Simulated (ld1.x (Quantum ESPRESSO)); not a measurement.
# Configuration tests for Tb (Z = 65) (PAW)

* Element: terbium
* Generator: ld1.x (Quantum ESPRESSO) 7.5
* Type: PAW
* Functional: LDA (PZ)
* Relativity: non-relativistic
* Frozen core: [Kr] 4d10
* Valence charge: 19
* Reference configuration: 4f9 5s2 5p6 5d0 6s1.5 6p0.5
* Partial waves: 5s (bound): rcut 1.85, rcutus 2.15 bohr; 6s (bound): rcut 1.85, rcutus 2.15 bohr; 5p (bound): rcut 2.15, rcutus 2.35 bohr; 6p (bound): rcut 2.15, rcutus 2.35 bohr; 5d (bound, empty): rcut 2.75, rcutus 3.55 bohr; 5d channel at 0.95 Ry: rcut 2.75, rcutus 3.55 bohr; 4f (bound): rcut 1.05, rcutus 1.35 bohr; 4f channel at 3.65 Ry: rcut 1.05, rcutus 1.35 bohr
* Local potential: all-electron potential smoothed inside 1.40 bohr (lloc = -1)
* Core correction: Bessel-smoothed model core inside 0.95 bohr
* Augmentation charge: BESSEL, radius 0.85 bohr

Energies are relative to the spin-unpolarised reference configuration 4f9 5s2 5p6 5d0 6s1.5 6p0.5; without spin polarisation the order of configurations can differ from experiment. Not all tests gave a result: test run stopped at test 4 of 9 (negative rho).

Its overlap operator is not positive definite in a basis up to 400 Ry (lowest eigenvalue s -0.06, p -0.07), so the file is unfit for use: the generalised eigenproblem breaks down once the basis is large enough, and its test numbers describe a broken file.

```csv
valence configuration,charge,ΔE all-electron (eV),error AE − PS (meV)
4f9 5s2 5p6 5d0 6s2 6p0,0,-1.118,-0.3
4f9 5s2 5p6 5d0 6s1 6p0,+1,4.836,-0.8
4f9 5s2 5p6 5d0 6s0 6p0,+2,15.782,-12
```

The ghost test of this file was not conclusive.

Run time: the calculation behind this needed 1.2 s (wall time) on one thread (processor not recorded).
